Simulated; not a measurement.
All-electron atom: Ti in [Ar] 3d1 4s2 4d1 (not the ground configuration).

Method: scalar-relativistic Kohn-Sham, LDA (Slater exchange, Perdew-Wang correlation), spin-polarised, spherical densities, finite nucleus; open shells are filled with parallel spins first; Fermi nuclear charge, rms radius 3.5921 fm; computed with a radial shooting solver on a logarithmic mesh with Libxc functionals.

Energy parts (hartree):
| part | energy |
|---|---|
| total | -851.43280 |
| kinetic | 858.14432 |
| electron-nucleus | -2019.31543 |
| Hartree | 349.44632 |
| exchange-correlation | -39.70801 |

Orbitals (lengths in bohr, moments of r in powers of bohr; <r^-3> diverges for s and p1/2):
orbital  occ.  eigenvalue (hartree)   <r^-3>     <r^2>
1s down     1             -178.8086        -  0.006539
1s up       1             -178.8086        -  0.006539
2s up       1             -20.06593        -    0.1257
2s down     1             -20.05217        -    0.1256
2p up       3             -16.69951    263.8    0.1042
2p down     3             -16.68872    264.1    0.1040
3s up       1              -2.64632        -     1.148
3s down     1              -2.60953        -     1.151
3p up       3              -1.77419    31.88     1.337
3p down     3              -1.73829    31.75     1.343
3d up       1              -0.47222    2.407     2.332
3d down     0              -0.43975    2.368     2.410
4s up       1              -0.32077        -     10.48
4s down     1              -0.30782        -     10.61
4d up       1              -0.02885  0.05969     83.69
4d down     0              -0.01899  0.05287     102.1

The highest occupied level is 4d up at -0.785 eV. The configuration is held as typed, so some empty levels lie below it. Spin moment in Bohr magnetons: 2. The electron density at the nucleus is 8495 e/bohr^3 (large components only). Summed over all electrons, <r^2> = 118.3 bohr^2, which gives a Langevin (diamagnetic) susceptibility term of -93.7 x 10^-6 cm^3/mol. The density falls to 0.001 e/bohr^3 at r = 4.71 bohr.

Run time: the run behind this took 0.16 s on one thread (processor not recorded).
